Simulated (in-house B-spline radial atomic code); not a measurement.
Orbital energies and mean radii along the 32-electron series, configuration 1s2 2s2 2p6 3s2 3p6 3d10 4s2 4p1/2(2). The effective charge is n√(-2ε), a non-relativistic measure. Computed with a B-spline radial code for spherical atoms: Dirac-Hartree-Fock, jj configuration that fills j = l - 1/2 first, finite nuclei.

For ions that NIST doesn't list, the configuration is carried over from the isoelectronic series.

```csv
ion,Z,energy of 2p3/2 (Eh),mean radius of 2p3/2 (bohr),energy of 3p3/2 (Eh),mean radius of 3p3/2 (bohr),effective charge of 2p3/2
Rf72+,104,-1024.95,0.048514,-391.67,0.13085,90.552
Db73+,105,-1048.31,0.047977,-401.53,0.12928,91.578
Sg74+,106,-1071.94,0.047451,-411.53,0.12775,92.604
Bh75+,107,-1095.85,0.046934,-421.66,0.12624,93.631
Hs76+,108,-1120.04,0.046427,-431.93,0.12477,94.659
Mt77+,109,-1144.52,0.045929,-442.33,0.12333,95.688
Ds78+,110,-1169.27,0.04544,-452.86,0.12192,96.717
Rg79+,111,-1194.3,0.04496,-463.53,0.12053,97.747
Cn80+,112,-1219.61,0.044488,-474.33,0.11917,98.777
```

Problem. How does the screening of 2p3/2 change?

Solution. Z less the effective charge goes from 13.45 at Z = 104 to 13.22 at Z = 112.

Timing: 9 timed runs behind this took 0.28 to 0.95 s of wall time each (median 0.34 s), on one thread (processor not recorded).
